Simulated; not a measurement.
Reactions of BH₆NSeSi, SMILES `NB[SiH2][SeH]`.

Gas-phase electronic energies from the program, PBE0-D4/def2-TZVP geometries. CCSD(T)/CBS adds triple-zeta CCSD(T) − MP2 to the extrapolated MP2 energy (def2 sets, frozen cores). This one scheme is used for every species. Functionals use def2-TZVPP. B3LYP here is the variant with VWN-RPA as its local correlation; programs differ in this. def2 core potentials past Kr. For Ga, Ge, In, Se outer-core shells are correlated without core-valence functions, which leaves a few kJ/mol of doubt a bond. Scalar relativity is left out up to krypton. Each species was taken in one conformer, which may not be the lowest. Close contacts that the SMILES don't draw, and that count in the energies: Se···B 2.28 Å in `C#CB[SiH2][SeH]`.

```
                                                                     reaction  CCSD/CBS(def2) (kcal/mol)  PBE0-D4 (kcal/mol)  MP2/CBS(def2) (kcal/mol)  B3LYP-D4 (kcal/mol)  CCSD(T)/CBS(def2) (kcal/mol)
                  `NB[SiH2][SeH]` + `C[SiH2]N` → `C[SiH2]BN` + `N[SiH2][SeH]`                       -0.1                -0.3                       0.0                 -0.2                          -0.1
                `NB[SiH2][SeH]` + `C=CC(=O)O` → `C=C[SiH2]BN` + `O=C(O)[SeH]`                       22.7                21.7                      21.8                 20.4                          22.0
     `NB[SiH2][SeH]` + `[CH3][GaH][SH]` → `SB[SiH2][SeH]` + `[CH3][GaH][NH2]`                       22.2                23.6                      21.2                 23.6                          21.6
  `NB[SiH2][SeH]` + `CO[Si](Cl)(Cl)Cl` → `CO[Si](Cl)(Cl)[SeH]` + `NB[SiH2]Cl`                        1.3                 1.6                       1.1                  1.2                           1.3
    `NB[SiH2][SeH]` + `C#[C][InH][Cl]` → `C#CB[SiH2][SeH]` + `[NH2][InH][Cl]`                       24.5                20.3                      19.6                 22.8                          22.5
                        `NB[SiH2][SeH]` + `N=CO` → `[SiH3][SeH]` + `NB/N=C/O`                      -18.9               -17.9                     -20.1                -19.5                         -18.5
                          `NB[SiH2][SeH]` + `CBCC` → `CCB[SeH]` + `C[SiH2]BN`                       -3.1                -2.9                      -3.6                 -2.8                          -3.7
        `NB[SiH2][SeH]` + `C[O][GeH2][Cl]` → `NB[SiH2]Cl` + `C[O][GeH2][SeH]`                       -5.8                -5.6                      -6.2                 -6.3                          -5.9
                            `NB[SiH2][SeH]` + `OCF` → `FCO[SiH2][SeH]` + `BN`                      -26.0               -22.1                     -27.2                -25.8                         -25.5
`NB[SiH2][SeH]` + `N[SiH2][Se][SiH3]` → `NB[Se][SiH3]` + `N[SiH2][SiH2][SeH]`                        1.2                 0.3                       1.2                  0.7                           1.0
```

Largest T1 diagnostic: 0.015, for `C=CC(=O)O`.

Wall times of runs on species here (6 to 13 atoms): PBE0-D4/def2-TZVPP single point (29 runs), 0.65 to 7 s each on 2 to 4 threads, plus one NVIDIA H100 GPU for one of the runs; B3LYP-D4/def2-TZVPP single point (29 runs), 0.8 to 11 s each on 2 to 4 threads, plus one NVIDIA H100 GPU for one of the runs; PBE0-D4/def2-TZVP relaxation (29 runs), 3.3 s to 2.7 min each on 2 to 4 threads, plus one NVIDIA H100 GPU for 2 of the runs; CCSD(T)/def2-TZVPP single point (29 runs), 2.1 s to 10 min each on 2 to 4 threads, plus one NVIDIA H100 GPU for 3 of the runs; PBE0-D4/def2-TZVP vibrational analysis (20 runs), 9 s to 3.6 min each on 2 to 4 threads. They ran on various AMD EPYC, Arm Neoverse and Intel Xeon processors (where recorded). Some hosts and some GPUs were shared, and the program was a development build.
